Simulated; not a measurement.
Reactions of CH₅FOSi, SMILES `FCO[SiH3]`.

Gas-phase electronic energies from the program, PBE0-D4/def2-TZVP geometries. CBS: MP2 limit from def2 TZ/QZ plus the TZ coupled-cluster correction, frozen cores. This one scheme is used for every species. Functionals use def2-TZVPP. Scalar relativity is left out up to krypton. Each species was taken in one conformer, which may not be the lowest. Close contacts that the SMILES don't draw, and that count in the energies: H···Al 1.99 Å in `B[NH][AlH][Cl]`; Al···F 2.14 Å in `FC[BH][AlH2]`.

| reaction | CCSD(T)/CBS(def2) (kJ/mol) |
| --- | --- |
| `FCO[SiH3]` + `[ZnH2]` → `[SiH3]O[CH2][ZnH]` + H–F | -22 |
| `FCO[SiH3]` + `N=C(F)F` → `FC(F)=N[SiH3]` + `OCF` | ? |
| `FCO[SiH3]` + `[SiH3]OCS` → `[SiH3]OCS[SiH3]` + `OCF` | ? |
| `FCO[SiH3]` + CH₃SH → `CSCF` + `O[SiH3]` | -19 |
| `FCO[SiH3]` + `C=C(F)SC` → `C=C(F)S[SiH3]` + `COCF` | 68 |
| `FCO[SiH3]` + `N[SiH](O)S` → `N[SiH](O)S[SiH3]` + `OCF` | 17 |
| `FCO[SiH3]` + `B[NH][AlH][Cl]` → `[SiH3][NH][AlH][Cl]` + `BOCF` | ? |
| `FCO[SiH3]` + `OC1=CC1` → `[SiH3]OC1=CC1` + `OCF` | -2 |
| `FCO[SiH3]` + H₂S → `[SiH3]OCS` + H–F | -6 |
| `FCO[SiH3]` + `[BH2][AlH2]` → `FC[BH][AlH2]` + `O[SiH3]` | -74 |

(1) Fill in the missing values. (An estimate is asked.)

Largest T1 diagnostic: 0.016, for `[ZnH2]`.

## Answers

(1) The program gave: `FCO[SiH3]` + `N=C(F)F` → `FC(F)=N[SiH3]` + `OCF`: +31.7 kJ/mol; `FCO[SiH3]` + `[SiH3]OCS` → `[SiH3]OCS[SiH3]` + `OCF`: +24.5 kJ/mol; `FCO[SiH3]` + `B[NH][AlH][Cl]` → `[SiH3][NH][AlH][Cl]` + `BOCF`: +16.4 kJ/mol.

Wall-clock times of runs on species here (2 to 13 atoms): PBE0-D4/def2-TZVPP single point (25 runs), 0.15 to 7 s each; PBE0-D4/def2-TZVP relaxation (25 runs), 0.6 to 80 s each; CCSD(T)/def2-TZVPP single point (23 runs), 0.25 s to 3.7 min each; PBE0-D4/def2-TZVP vibrational analysis (23 runs), 1.2 s to 3.2 min each. They ran on 2 to 4 threads of various AMD EPYC, Arm Neoverse and Intel Xeon processors (where recorded). Some hosts were shared, so the times are rough. The program was a development build.
